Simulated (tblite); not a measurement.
C6H11Ga.
Structure used (GFN2-xTB), in Å, numbered top down from 1:
```
atom  x, y, z in Å
C1     3.5394    0.3911    0.1017
C2     2.7156   -0.7073   -0.5719
C3     1.2915   -0.4890   -0.3808
C4     0.1092   -0.2797   -0.2122
Ga5   -1.8160    0.0210    0.0814
C6    -2.6177    1.7667   -0.5918
C7    -2.8612   -1.4372    1.0428
H8     3.3460    0.4071    1.1722
H9     3.2784    1.3644   -0.3081
H10    4.6015    0.2177   -0.0594
H11    2.9850   -1.6832   -0.1557
H12    2.9295   -0.7257   -1.6452
H13   -2.2967    2.6072    0.0301
H14   -3.7105    1.7276   -0.5662
H15   -2.3047    1.9825   -1.6167
H16   -3.2175   -2.1911    0.3352
H17   -3.7358   -1.0165    1.5471
H18   -2.2448   -1.9493    1.7859
```

Computed with GFN2-xTB (tblite): harmonic, unscaled wavenumbers at the GFN2-xTB geometry, gas phase. Errors from tens to a few hundred cm⁻¹ against measured bands are possible. The optimisation stopped once no atom felt more than 0.01 eV/Å.

Lowest wavenumbers of the output (negative numbers stand for imaginary wavenumbers):
```
mode    cm-1
  1     -35.2
  2     -14.4
  3      11.6
  4      45.8
  5      63.1
  6     111.2
  7     129.9
  8     159.0
  9     200.0
 10     213.1
```

Task: Is this structure a minimum?

Result: Not by this Hessian. 1 mode is imaginary beyond 20i (35i cm⁻¹), and 1 more slightly so (14.4i). The curvature is small, so loose convergence or finite differences may be the whole cause.

Task: Which atoms move in the imaginary modes?

Result: 35i: H16 (methyl hydrogen) 34 %, H17 (methyl hydrogen) 29 %, H18 (methyl hydrogen) 28 %; 14i: C1 (methyl carbon) 27 %, C2 (propargylic carbon) 10 %. These are shares of the mass-weighted motion.

Task: What is the remedy?

Result: Step along such a mode in both directions, optimise again with tighter thresholds and repeat the frequencies. The zero-point energy of this point (88.8 kcal/mol) counts the 46 real modes alone, and thermal corrections from it aren't those of a minimum.

Run time: the GFN2-xTB harmonic vibrations run behind this (18 atoms in its input) took 0.6 s (wall time) on one thread of Intel Xeon Platinum 8488C, with a peak memory of 0.18 GiB. The host was shared with other jobs, which can slow a run.
